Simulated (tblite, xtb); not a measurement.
C₄H₁₃N₂Si (SMILES CC(C)(C)N[SiH2][NH]), doublet, geometry from GFN2-xTB. Base run: xtb with GFN1-xTB.

Input for xtb:
```
$ xtb mol.xyz --gfn 1 --uhf 1 --json

# file mol.xyz
20

C     -1.43929946    -0.60210120    -1.25874826
C     -1.11452609     0.20299093    -0.00210525
C     -1.97587689     1.47610705     0.02691534
C     -1.42085974    -0.63418313     1.25117763
N      0.26488671     0.60490912    -0.02862849
Si     1.65063037    -0.40958775    -0.38545330
N      2.72299624    -0.15477223     0.86701315
H     -1.14453952    -0.04278405    -2.14260525
H     -0.90836043    -1.54938180    -1.25735933
H     -2.50650997    -0.80396194    -1.30865345
H     -3.03191333     1.21875563     0.02313012
H     -1.76524936     2.05933086     0.92126911
H     -1.76120123     2.08994003    -0.84471760
H     -0.80785869    -1.53149875     1.25260894
H     -2.47017268    -0.91815535     1.27051360
H     -1.19386753    -0.06451951     2.14963564
H      0.45383763     1.28877014     0.69041255
H      1.23426674    -1.81697012    -0.24123353
H      1.90490639    -0.13726150    -1.80647459
H      3.67602941     0.13412487     0.71769085
```

Programs used: tblite, xtb; a row that names a program was run with it.

The base run was repeated with changes; each row names its change, and settings that it needs were set with it.

```json
[
 {"change": "base", "ΔE vs base (mEh)": "0.000", "dipole (D)": "2.19", "G_solv (kcal/mol)": "-", "SCF cycles": "12"},
 {"change": "acc = 30", "ΔE vs base (mEh)": "0.000", "dipole (D)": "2.19", "G_solv (kcal/mol)": "-", "SCF cycles": "11"},
 {"change": "program = tblite; method = gfn1; option = --spin-polarized", "ΔE vs base (mEh)": "-5.684", "dipole (D)": "-", "G_solv (kcal/mol)": "-", "SCF cycles": "-"},
 {"change": "acc = 0.0001", "ΔE vs base (mEh)": "0.000", "dipole (D)": "2.19", "G_solv (kcal/mol)": "-", "SCF cycles": "19"},
 {"change": "alpb = thf", "ΔE vs base (mEh)": "-14.052", "dipole (D)": "2.50", "G_solv (kcal/mol)": "-9.23", "SCF cycles": "13"},
 {"change": "alpb = toluene", "ΔE vs base (mEh)": "-9.513", "dipole (D)": "2.44", "G_solv (kcal/mol)": "-6.07", "SCF cycles": "13"},
 {"change": "etemp = 1000", "ΔE vs base (mEh)": "-0.260", "dipole (D)": "2.17", "G_solv (kcal/mol)": "-", "SCF cycles": "12"},
 {"change": "file = coord", "ΔE vs base (mEh)": "0.000", "dipole (D)": "2.19", "G_solv (kcal/mol)": "-", "SCF cycles": "12"},
 {"change": "etemp = 10000", "ΔE vs base (mEh)": "-60.006", "dipole (D)": "2.64", "G_solv (kcal/mol)": "-", "SCF cycles": "11"},
 {"change": "gbsa = water", "ΔE vs base (mEh)": "-5.031", "dipole (D)": "2.79", "G_solv (kcal/mol)": "-3.67", "SCF cycles": "14"}
]
```

ALPB and GBSA are two models with their own fitted parameters for each solvent, which aren't always the measured dielectric constant.
